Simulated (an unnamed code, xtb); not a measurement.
## C3H6BN: 7 structures ranked

7 gas-phase structures of C3H6BN, from a drawn sample of its isomers (lower ones may exist). Each was relaxed with GFN2-xTB; where two conformers were screened, the lower at r2SCAN-D4/def2-SVP is listed:

A. `BN1CC1=C`, a singlet
B. `BNCC#C`, a singlet
C. `C#CCBN`, a singlet
D. `[BH3-][N+]#CC=C`, a singlet
E. a singlet given by its coordinates
F. `BN1C=CC1`, a singlet
G. `CC#CBN`, a singlet

E (Å):

```xyz
11

C    -0.6405   -0.4272   -0.1117
C     1.2208    1.1171   -1.3992
C     0.3769    2.1157   -1.9996
B     0.3573   -0.2164   -1.2975
N    -0.3002    2.9051   -2.4758
H    -0.5554    0.2937    0.6978
H    -1.6581   -0.3559   -0.5009
H    -0.5669   -1.4274    0.3132
H     0.4332   -1.0127   -2.1535
H     2.1072    1.0166   -2.0292
H     1.5270    1.5018   -0.4232
```

Close contacts (Å): C1–B4 1.56, C2–C3 1.44, C2–B4 1.59, C3–N5 1.14, C1–H6 1.09, C1–H7 1.09, C1–H8 1.09, C2–H10 1.09, C2–H11 1.09, B4–H9 1.17.

Estimate their order in r2SCAN-D4/def2-SVP energy at these geometries, lowest first.

Calculated order at r2SCAN-D4/def2-SVP: G (0.0), C (11.3), E (14.2), F (24.2), B (32.8), A (34.1), D (36.1) kcal/mol.

Energies above the lowest of each column, in kcal/mol; the last columns are at B3LYP/def2-SVP geometries and were run for some of them only (a dash: not run or not comparable):

```json
{"structure": "G", "GFN2-xTB": "9.1", "HF/STO-3G": "2.2", "r2SCAN-D4/def2-SVP": "0.0", "B3LYP/def2-SVP": "0.0", "CCSD(T)/def2-SVP + ΔMP2/def2-TZVPP": "0.0"}
{"structure": "C", "GFN2-xTB": "18.0", "HF/STO-3G": "15.8", "r2SCAN-D4/def2-SVP": "11.3", "B3LYP/def2-SVP": "11.8", "CCSD(T)/def2-SVP + ΔMP2/def2-TZVPP": "9.4"}
{"structure": "E", "GFN2-xTB": "20.4", "HF/STO-3G": "0.0", "r2SCAN-D4/def2-SVP": "14.2", "B3LYP/def2-SVP": "13.3", "CCSD(T)/def2-SVP + ΔMP2/def2-TZVPP": "10.9"}
{"structure": "F", "GFN2-xTB": "0.0", "HF/STO-3G": "16.8", "r2SCAN-D4/def2-SVP": "24.2", "B3LYP/def2-SVP": "–", "CCSD(T)/def2-SVP + ΔMP2/def2-TZVPP": "–"}
{"structure": "B", "GFN2-xTB": "16.2", "HF/STO-3G": "28.4", "r2SCAN-D4/def2-SVP": "32.8", "B3LYP/def2-SVP": "–", "CCSD(T)/def2-SVP + ΔMP2/def2-TZVPP": "–"}
{"structure": "A", "GFN2-xTB": "4.9", "HF/STO-3G": "37.2", "r2SCAN-D4/def2-SVP": "34.1", "B3LYP/def2-SVP": "–", "CCSD(T)/def2-SVP + ΔMP2/def2-TZVPP": "–"}
{"structure": "D", "GFN2-xTB": "24.6", "HF/STO-3G": "54.0", "r2SCAN-D4/def2-SVP": "36.1", "B3LYP/def2-SVP": "–", "CCSD(T)/def2-SVP + ΔMP2/def2-TZVPP": "–"}
```

CCSD(T)/def2-SVP + ΔMP2/def2-TZVPP puts G lowest of those it was run on; GFN2-xTB picks F, HF/STO-3G picks E. Flexible structures stand in one conformer each, not always the lowest. G keeps a small imaginary mode. Frequencies (B3LYP/def2-SVP) were run for C, E, G alone. ΔMP2 is the change of the MP2 energy from the smaller to the larger basis.

Over these structures GFN2-xTB departs from r2SCAN-D4/def2-SVP by 13.6 kcal/mol on average once a common shift is removed. The r2SCAN-D4/def2-SVP energy: about 1.8 s on a shared host (unnamed code, xtb 6.7.1).

Hardware used for the timed runs behind this: 2 threads of Intel Xeon at 2.7 GHz. The machines were shared with other jobs. The unnamed code was a development build.
